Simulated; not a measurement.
Consider the substitution at a C–B bond: `BCBF` + `OC(F)F` → `BCOC(F)F` + `BF`.

Gas-phase electronic energies from the program, PBE0-D4/def2-TZVP geometries. CCSD(T)/CBS is the MP2 limit (def2-TZVPP, def2-QZVPP) plus CCSD(T) − MP2 in def2-TZVPP, frozen cores. This one scheme is used for every species. DFT in def2-TZVPP. HSE06 is defined as in plane-wave codes. Each species was taken in one conformer, which may not be the lowest.

Task: Is it downhill or uphill in electronic energy at CCSD(T)/CBS, and by how much? (Best estimate.)

Result: Computed: Uphill: ΔE = +127.5 kJ/mol.

Task: What do these levels give: r2SCAN0-D4, HSE06-D4, BHLYP-D4, PBE-QIDH, PBE, LC-ωPBE, HF/def2-SVP, MP2/def2-SVP, HF/def2-TZVPP, SCS-MP2/def2-TZVPP, HF/def2-QZVPP, HF/CBS(def2)? (An estimate is asked.)

Result: the program gave: r2SCAN0-D4 132.2, HSE06-D4 131.5, BHLYP-D4 121.0, PBE-QIDH 132.8, PBE 132.1, LC-ωPBE 131.5, HF/def2-SVP 116.5, MP2/def2-SVP 131.0, HF/def2-TZVPP 115.2, SCS-MP2/def2-TZVPP 123.5, HF/def2-QZVPP 114.9, HF/CBS(def2) 114.9 kJ/mol.

Largest T1 diagnostic among the species: 0.013.

In def2-TZVPP, CCSD(T) changes the Hartree–Fock value by +10.2 kJ/mol (the triples alone add +0.6 kJ/mol) and MP2 changes it by +16.3 kJ/mol. At CCSD(T), def2-SVP lies −4.6 kJ/mol from the extrapolated value and def2-TZVPP −2.1 kJ/mol.

Wall times of runs on species here (4 to 11 atoms): HSE06-D4/def2-TZVPP single point (2 runs), 0.35 to 1.6 s each on 2 threads; PBE0-D4/def2-TZVP vibrational analysis (4 runs), 2.1 s to 2.1 min each on 2 to 4 threads. The processor was Arm Neoverse V2 (where recorded). Some hosts were shared, and the program was a development build.
